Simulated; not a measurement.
Reaction (ligand exchange at the Si–S bond): `NC([SiH3])S[SiH3]` + `CS[Si]O` → `CS[Si]O[SiH3]` + `NC([SiH3])S`

Gas-phase electronic energies from the program, PBE0-D4/def2-TZVP geometries. CBS: MP2 limit from def2 TZ/QZ plus the TZ coupled-cluster correction, frozen cores. This one scheme is used for every species. Each species was taken in one conformer, which may not be the lowest.

```csv
species,HF/CBS(def2) energy (Eh)
`NC([SiH3])S[SiH3]`,-1073.06785
`CS[Si]O`,-801.66984
`CS[Si]O[SiH3]`,-1091.83070
`NC([SiH3])S`,-782.92899
```

Task: Work out ΔE.

Result: ΔE = (-1091.83070) + (-782.92899) − (-1073.06785) − (-801.66984) = -0.02200 Eh = -57.8 kJ/mol. CCSD(T)/CBS gives -33.0 kJ/mol.

Largest T1 diagnostic among the species: 0.014.

From PBE to PBE0 (25 % exact exchange), in def2-TZVPP and without D4, ΔE moves by −6.4 kJ/mol. In def2-TZVPP, CCSD(T) changes the Hartree–Fock value by +18.5 kJ/mol (the triples alone add +4.2 kJ/mol) and MP2 changes it by +21.6 kJ/mol.

Wall time of a run on species here: PBE0-D4/def2-TZVP vibrational analysis, 2.1 min. It ran on 4 threads of Intel Xeon Platinum 8488C. Shared host; development build.
